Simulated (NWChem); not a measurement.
System: CH6BF2N; SMILES of its parts CB(F)F.N

NWChem printed, in part:

```
             Northwest Computational Chemistry Package (NWChem) 7.3.0
             --------------------------------------------------------

                             Geometry "geometry" -> ""
                             -------------------------

 Output coordinates in angstroms (scale by  1.889725989 to convert to a.u.)

  No.       Tag          Charge          X              Y              Z
 ---- ---------------- ---------- -------------- -------------- --------------
    1 B                    5.0000     0.16696600    -0.10782000     0.00000000
    2 F                    9.0000     0.86955900     0.21464200     1.14907100
    3 F                    9.0000     0.86955900     0.21464200    -1.14907100
    4 C                    6.0000    -0.52988200    -1.54568900     0.00000000
    5 H                    1.0000     0.25288700    -2.32141600     0.00000000
    6 H                    1.0000    -1.15234800    -1.72502100    -0.89279600
    7 H                    1.0000    -1.15234800    -1.72502100     0.89279600
    8 N                    7.0000    -1.04558700     1.06875800     0.00000000
    9 H                    1.0000    -1.63393200     0.99515700    -0.82996200
   10 H                    1.0000    -0.59727000     1.98692300     0.00000000
   11 H                    1.0000    -1.63393200     0.99515700     0.82996200

 Effective nuclear repulsion energy (a.u.)     188.9116952071

                              NWChem Property Module
                              ----------------------

  itol2e modified to match energy
  convergence criterion.

                                 NWChem DFT Module
                                 -----------------

 Summary of "ao basis" -> "ao basis" (spherical)
 ------------------------------------------------------------------------------
       Tag                 Description            Shells   Functions and Types
 ---------------- ------------------------------  ------  ---------------------
 B                          iglo-ii                 10       22   5s4p1d
 F                          iglo-ii                 10       22   5s4p1d
 C                          iglo-ii                 10       22   5s4p1d
 H                          iglo-ii                  4        6   3s1p
 N                          iglo-ii                 10       22   5s4p1d

  itol2e modified to match energy
  convergence criterion.

            General Information
            -------------------
          SCF calculation type: DFT
          Wavefunction type:  closed shell.
          No. of atoms     :    11
          No. of electrons :    42
           Alpha electrons :    21
            Beta electrons :    21
          Charge           :     0
          Spin multiplicity:     1
          Use of symmetry is: off; symmetry adaption is: off
          Maximum number of iterations: 150
          AO basis - number of functions:   146
                     number of shells:    74
          Convergence on energy requested:  1.00D-07
          Convergence on density requested:  1.00D-05
          Convergence on gradient requested:  5.00D-04

              XC Information
              --------------
                         PBE0 Method XC Functional
                     Hartree-Fock (Exact) Exchange  0.250
          PerdewBurkeErnzerhof Exchange Functional  0.750
            Perdew 1991 LDA Correlation Functional  1.000 local
           PerdewBurkeErnz. Correlation Functional  1.000 non-local

[...]

          -----------------------------------------
          Chemical Shielding Tensors (GIAO, in ppm)
          -----------------------------------------

                                NWChem CPHF Module
                                ------------------

  scftype          =     RHF
  nclosed          =       21
  nopen            =        0
  variables        =     2625
  # of vectors     =        3
  tolerance        = 0.10D-03
  level shift      = 0.00D+00
  max iterations   =       50
  max subspace     =       30

 SCF residual:    6.6366098986455718E-005

Iterative solution of linear equations
  No. of variables     2625
  No. of equations        3
  Maximum subspace       30
        Iterations       50
       Convergence  1.0D-04

   iter   nsub   residual    time
   ----  ------  --------  ---------
     1      3    2.71D-01      78.1
     2      6    9.50D-03      85.0
     3      9    3.37D-04      91.9
     4     12    2.30D-05      98.9

      Atom:    1  B
        Diamagnetic
    186.6947      1.6195     -0.0000
      1.6195    189.7140     -0.0000
     -0.0000     -0.0000    188.4903

        Paramagnetic
    -89.9136      9.0982      0.0000
      9.0982    -87.8080      0.0000
      0.0000      0.0000    -90.4009

        Total Shielding Tensor
     96.7811     10.7177      0.0000
     10.7177    101.9060      0.0000
      0.0000      0.0000     98.0894

           isotropic =      98.9255
          anisotropy =      17.1567

          Principal Components and Axis System
                 1           2           3
              110.3633     98.0894     88.3238

      1         0.6195     -0.0000      0.7850
      2         0.7850     -0.0000     -0.6195
      3         0.0000      1.0000     -0.0000

      Atom:    2  F
        Diamagnetic
    476.5846      1.3315     10.3771
      1.3315    469.2292      3.8602
     10.3771      3.8602    483.4208

        Paramagnetic
   -113.1044     -5.2636    -12.9016
     -5.2636   -157.5746     26.6862
    -12.9016     26.6862   -149.5453

        Total Shielding Tensor
    363.4801     -3.9320     -2.5245
     -3.9320    311.6546     30.5464
     -2.5245     30.5464    333.8755

           isotropic =     336.3367
          anisotropy =      43.5531

          Principal Components and Axis System
                 1           2           3
              365.3722    353.4203    290.2177

      1         0.9191      0.3932      0.0243
      2        -0.2434      0.5184      0.8198
      3        -0.3097      0.7594     -0.5722

      Atom:    3  C
        Diamagnetic
    246.3478      2.3706     -0.0000
      2.3706    251.5575      0.0000
     -0.0000      0.0000    247.5040

        Paramagnetic
    -65.6593      2.7049      0.0000
      2.7049    -60.0002      0.0000
      0.0000      0.0000    -62.5763

        Total Shielding Tensor
    180.6885      5.0756      0.0000
      5.0756    191.5573      0.0000
      0.0000      0.0000    184.9276

           isotropic =     185.7245
          anisotropy =      11.7517

          Principal Components and Axis System
                 1           2           3
              193.5589    184.9276    178.6869

      1         0.3669      0.0000      0.9303
      2         0.9303     -0.0000     -0.3669
      3         0.0000      1.0000     -0.0000

      Atom:    4  H
        Diamagnetic
     30.3655     -6.2133     -0.0000
     -6.2133     35.5490      0.0000
     -0.0000      0.0000     24.5084

        Paramagnetic
      1.0644      2.0965      0.0000
      2.0965     -0.5663     -0.0000
      0.0000     -0.0000      3.3958

        Total Shielding Tensor
     31.4299     -4.1168     -0.0000
     -4.1168     34.9827     -0.0000
     -0.0000     -0.0000     27.9042

           isotropic =      31.4389
          anisotropy =       9.3767

          Principal Components and Axis System
                 1           2           3
               37.6901     28.7226     27.9042

      1        -0.5495      0.8355      0.0000
      2         0.8355      0.5495      0.0000
      3        -0.0000     -0.0000      1.0000

      Atom:    5  H
        Diamagnetic
     29.8161      2.8719      6.2014
      2.8719     28.7386      2.9166
      6.2014      2.9166     33.3683

        Paramagnetic
      1.6091     -1.0001     -2.4248
     -1.0001      2.3803     -0.8737
     -2.4248     -0.8737      0.3624

        Total Shielding Tensor
     31.4252      1.8718      3.7766
      1.8718     31.1189      2.0429
      3.7766      2.0429     33.7307

           isotropic =      32.0916
          anisotropy =       8.3896

          Principal Components and Axis System
                 1           2           3
               37.6847     30.0133     28.5768

      1         0.5584     -0.0759      0.8261
      2         0.3874      0.9044     -0.1787
      3         0.7335     -0.4199     -0.5345

      Atom:    6  N
        Diamagnetic
    314.7119      0.8252     -0.0000
      0.8252    314.6333      0.0000
     -0.0000      0.0000    315.6548

        Paramagnetic
   -104.7891    -14.9802      0.0000
    -14.9802    -99.6711     -0.0000
      0.0000     -0.0000   -113.8348

        Total Shielding Tensor
    209.9228    -14.1550      0.0000
    -14.1550    214.9621     -0.0000
      0.0000     -0.0000    201.8200

           isotropic =     208.9016
          anisotropy =      26.8775

          Principal Components and Axis System
                 1           2           3
              226.8200    201.8200    198.0649

      1        -0.6422     -0.0000      0.7666
      2         0.7666      0.0000      0.6422
      3        -0.0000      1.0000     -0.0000

      Atom:    7  H
        Diamagnetic
     30.4261     -0.8503      8.6063
     -0.8503     24.2593      0.2302
      8.6063      0.2302     33.6989

        Paramagnetic
     -0.0821      0.1897     -2.3734
      0.1897      2.1525     -0.1946
     -2.3734     -0.1946     -1.2266

[...]
```

Level: PBE0/IGLO-II, GIAO. All runs use the structure optimised with PBE0/def2-SVP. The output numbers the shielded atoms by their place in the input's list. The printed shielding anisotropy is the first printed principal value minus the mean of the other two.

Reconstruct the input file.

One answer among several that fit: the input that was run:
```
start job
memory heap 200 mb stack 900 mb global 1100 mb
geometry units angstroms noautosym nocenter noautoz
  B      0.166966    -0.107820     0.000000
  F      0.869559     0.214642     1.149071
  F      0.869559     0.214642    -1.149071
  C     -0.529882    -1.545689     0.000000
  H      0.252887    -2.321416     0.000000
  H     -1.152348    -1.725021    -0.892796
  H     -1.152348    -1.725021     0.892796
  N     -1.045587     1.068758     0.000000
  H     -1.633932     0.995157    -0.829962
  H     -0.597270     1.986923     0.000000
  H     -1.633932     0.995157     0.829962
end
basis spherical
  * library iglo-ii
end
dft
  xc pbe0
  iterations 150
end
property
  shielding 8 1 2 4 5 6 8 9 10
end
task dft property
```
